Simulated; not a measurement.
C₂H₁₀Al₂, singlet, at a GFN2-xTB geometry (such geometries of metal compounds can be far from the true shape); the program with CCSD(T)/STO-3G.

The input:
Input:
```yaml
crystal:
  periodic: [false, false, false]
  atoms:
    - {symbol: Al, position_ang: [1.28736537, -0.01642584, 0.22825477]}
    - {symbol: Al, position_ang: [-1.29083694, 0.01525372, 0.20781473]}
    - {symbol: C, position_ang: [0.02296813, 1.65687461, -0.32912975]}
    - {symbol: H, position_ang: [0.89539828, 2.29703449, -0.10511443]}
    - {symbol: H, position_ang: [-0.83691170, 2.31832018, -0.11884823]}
    - {symbol: H, position_ang: [0.03035899, 1.54625732, -1.43281829]}
    - {symbol: H, position_ang: [1.69750573, -0.02562045, 1.72313156]}
    - {symbol: H, position_ang: [2.40877121, -0.02718069, -0.84858799]}
    - {symbol: C, position_ang: [-0.01765425, -1.65508046, -0.33835543]}
    - {symbol: H, position_ang: [-0.89351296, -2.29639794, -0.13170284]}
    - {symbol: H, position_ang: [0.83879701, -2.31768363, -0.11796905]}
    - {symbol: H, position_ang: [-0.00747711, -1.53853160, -1.44141118]}
    - {symbol: H, position_ang: [-1.72472561, 0.01643009, 1.69600003]}
    - {symbol: H, position_ang: [-2.39495672, 0.03184494, -0.88667205]}
basis:
  gaussian:
    orbitals: STO-3G
magnetization: {spin_polarized: false}
correlation: {method: ccsd_t, electrons: outside_noble_gas}
accuracy: high
```

Predict the main parts of the log of this run.


```
Functional definition: HF
844 factors; integrals over basis functions are off by at most 3.5e-9 eV
mean field evaluation 1: about -15199.3838 eV, gradient 1.8e1 eV
mean field evaluation 2: about -15199.4758 eV, gradient 1.8e1 eV
mean field evaluation 4: about -15200.9748 eV, gradient 8.0e-1 eV
mean field evaluation 8: about -15200.9763 eV, gradient 2.7e-6 eV
mean field evaluation 16: about -15200.9062 eV, gradient 8.0e-1 eV
mean field -15200.97633231 eV, -558.6255766206 hartree, gradient 6.9e-9 eV, S^2 0.000000; 0 other end points of the search recorded, 0 dependent functions left out
12 core orbitals not correlated
reference -15200.97633231 eV, -558.6255766206 hartree; 12, 12 occupied and 14, 14 virtual orbitals, 844 factors
second order -5.04932102 eV of doubles, -0.00000000 eV of singles
cycle   1  -6.14854993 eV  change    -1.1e0 eV  update   8.5e-2
cycle   2  -6.71461960 eV  change   -5.7e-1 eV  update   3.2e-2
cycle   3  -6.73495912 eV  change   -2.0e-2 eV  update   4.2e-3
cycle   4  -6.73843303 eV  change   -3.5e-3 eV  update   1.4e-3
cycle   5  -6.73883748 eV  change   -4.0e-4 eV  update   3.2e-4
cycle   6  -6.73878821 eV  change    4.9e-5 eV  update   7.2e-5
cycle   7  -6.73877944 eV  change    8.8e-6 eV  update   2.0e-5
cycle   8  -6.73878476 eV  change   -5.3e-6 eV  update   5.5e-6
cycle   9  -6.73878390 eV  change    8.7e-7 eV  update   1.7e-6
cycle  10  -6.73878266 eV  change    1.2e-6 eV  update   4.7e-7
cycle  11  -6.73878250 eV  change    1.6e-7 eV  update   1.2e-7
cycle  12  -6.73878241 eV  change    8.5e-8 eV  update   3.9e-8
cycle  13  -6.73878244 eV  change   -3.0e-8 eV  update   2.0e-8
cycle  14  -6.73878126 eV  change    1.2e-6 eV  update   1.2e-7
cycle  15  -6.73878094 eV  change    3.2e-7 eV  update   3.7e-8
cycle  16  -6.73878086 eV  change    7.9e-8 eV  update   1.1e-8
cycle  17  -6.73878085 eV  change    1.1e-8 eV  update   3.2e-9
cycle  18  -6.73878085 eV  change   -1.5e-9 eV  update  9.4e-10
perturbative correction -0.07425530 eV, -0.0027288320 hartree
Total energy: -15207.78936846 eV, -558.8759510810 hartree
```
